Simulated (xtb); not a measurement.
Input for xtb:
```
$ xtb mol.xyz --gfn 0 --chrg 1 --etemp 3000 --json

# file mol.xyz
22

C      2.40690000     1.33370000     1.05080000
O      1.19780000     0.58550000     0.98110000
C      1.33700000    -0.75400000     0.51400000
C     -0.06790000    -1.15710000     0.02240000
C     -0.05030000    -2.12410000    -1.14200000
O     -0.66950000     0.11830000    -0.39400000
C     -2.09660000     0.37730000     0.03090000
C     -2.53620000     1.65240000    -0.54400000
O     -2.61930000    -0.43700000     0.68710000
H      3.09200000     0.87400000     1.76350000
H      2.88530000     1.39930000     0.07080000
H      2.13220000     2.32560000     1.40180000
H      1.68090000    -1.41150000     1.31580000
H      2.05730000    -0.79110000    -0.31310000
H     -0.67290000    -1.54980000     0.84740000
H     -1.06160000    -2.38910000    -1.43560000
H      0.46380000    -1.69120000    -1.99650000
H      0.46680000    -3.03130000    -0.84560000
H      0.03670000     0.75800000     0.10600000
H     -2.75150000     1.51240000    -1.60350000
H     -3.45320000     1.97160000    -0.05260000
H     -1.77770000     2.42810000    -0.46460000
```

Q: What does this run give for the total energy (a free energy at this electronic temperature), partial charges in atom order?

A: 
| Item | Result |
|---|---|
| total energy (a free energy at this electronic temperature) | -28.027883 Ha |
| partial charges in atom order | C1 -0.10, O2 -0.38, C3 0.00, C4 0.11, C5 -0.44, O6 -0.36, C7 0.56, C8 -0.50, O9 -0.46, H10 0.17, H11 0.15, H12 0.18, H13 0.14, H14 0.12, H15 0.17, H16 0.24, H17 0.22, H18 0.21, H19 0.30, H20 0.23, H21 0.26, H22 0.21 |
